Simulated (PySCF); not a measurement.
H2Al2Cl4O2, singlet, at a GFN2-xTB geometry (such geometries of metal compounds can be far from the true shape). Base run: B3LYP/STO-3G in PySCF.

Geometry (Å):
```xyz
10

Al     1.3955     0.1323    -0.0059
Al    -1.3955    -0.1323     0.0059
O     -0.1139     1.2001    -0.0174
H     -0.2043     2.1528    -0.0311
Cl     2.3232     0.2464     1.7953
Cl     2.3129     0.1932    -1.8149
O      0.1139    -1.2001     0.0174
H      0.2043    -2.1528     0.0311
Cl    -2.3129    -0.1932     1.8149
Cl    -2.3232    -0.2464    -1.7953
```
All else is at PySCF's defaults.

The base run was repeated with changes; each row names its change, and settings that it needs were set with it.

| change | E (Eh) | HOMO (eV) | HOMO-LUMO gap (eV) | core-seconds (rough) |
|---|---|---|---|---|
| base | -2449.85793 | -6.55 | 9.55 | 9 |
| functional = pw91,pw91 | -2449.56968 | -5.23 | 7.35 | 8 |
| functional = camb3lyp | -2449.74288 | -8.30 | 12.78 | 30 |
| functional = pw6b95 | -2451.92240 | -7.08 | 10.26 | 10 |
| functional = bp86 | -2449.94326 | -5.26 | 7.35 | 9 |
| functional = pbe0; dispersion = d4 | -2449.01465 | -6.92 | 10.16 | 10 |
| functional = blyp; dispersion = d3zero | -2449.55462 | -4.98 | 7.33 | 9 |
| functional = lda,vwn | -2440.54080 | -5.13 | 7.25 | 6 |
| functional = m06l | -2449.90175 | -5.39 | 7.88 | 10 |
| functional = mn12l | -2446.41769 | -5.68 | 9.35 | 10 |
| functional = m062x | -2450.00512 | -8.31 | 12.61 | 10 |
| functional = r2scan | -2449.76262 | -5.62 | 8.23 | 20 |
| functional = pbe | -2448.59760 | -5.14 | 7.34 | 10 |

Totals shift with the method and basis; they matter in differences.
